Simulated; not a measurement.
Hs2+, 106 electrons, occupied as [Rn] 5f14 6d3 7s1 6f2 (not the ground configuration).

Method: Dirac Kohn-Sham, LDA (Slater exchange, Perdew-Wang correlation), spin-unpolarised, spherical densities, point nucleus; open shells fill j = l - 1/2 first; computed with a radial shooting solver on a logarithmic mesh with Libxc functionals.

Energy parts (eV):
part                       energy
total                 -1168493.88
kinetic                1631281.06
electron-nucleus      -3200920.41
Hartree                 418351.39
exchange-correlation    -17205.92

Orbitals (lengths in bohr, moments of r in powers of bohr):
orbital  occ.  eigenvalue (eV)       <r^4>
1s1/2       2        -174400.2   7.732e-08
2s1/2       2        -34838.24   9.540e-06
2p1/2       2        -33719.79   5.145e-06
2p3/2       4        -24862.44  0.00001387
3s1/2       2        -9248.131   0.0003429
3p1/2       2        -8749.546   0.0002820
3p3/2       4        -6624.892   0.0005768
3d3/2       4        -5906.042   0.0003498
3d5/2       6        -5528.035   0.0004211
4s1/2       2        -2600.941    0.006517
4p1/2       2        -2368.463    0.006390
4p3/2       4        -1771.959     0.01189
4d3/2       4        -1426.677     0.01143
4d5/2       6        -1327.164     0.01332
4f5/2       6        -872.5209     0.01130
4f7/2       8        -843.7018     0.01214
5s1/2       2        -668.0458     0.09772
5p1/2       2        -568.1138      0.1094
5p3/2       4        -401.8414      0.2053
5d3/2       4        -261.1991      0.2854
5d5/2       6        -237.3464      0.3380
5f5/2       6         -75.0888      0.9390
5f7/2       8         -70.5699       1.046
6s1/2       2        -135.1354       1.903
6p1/2       2        -101.6861       2.678
6p3/2       4         -70.1333       5.787
6d3/2       3         -33.2265       17.87
6d5/2       0         -30.5813       22.10
6f5/2       2          -7.7612       666.6
6f7/2       0          -7.6823       699.5
7s1/2       1         -30.5147       53.36
7p1/2       0         -22.4654       96.01
7p3/2       0         -17.6799       194.3
7d3/2       0          -9.8766       768.0
7d5/2       0          -9.4893       881.4
7f5/2       0          -3.8624       10470
7f7/2       0          -3.8257       10870

The highest occupied level is 6f5/2 at -7.761 eV. The configuration is held as typed, so some empty levels lie below it. Summed over all electrons, <r^2> = 90.39 bohr^2, which gives a Langevin (diamagnetic) susceptibility term of -71.6 x 10^-6 cm^3/mol.

Run time: the calculation behind this took 0.35 s (wall time) on one thread (processor not recorded).
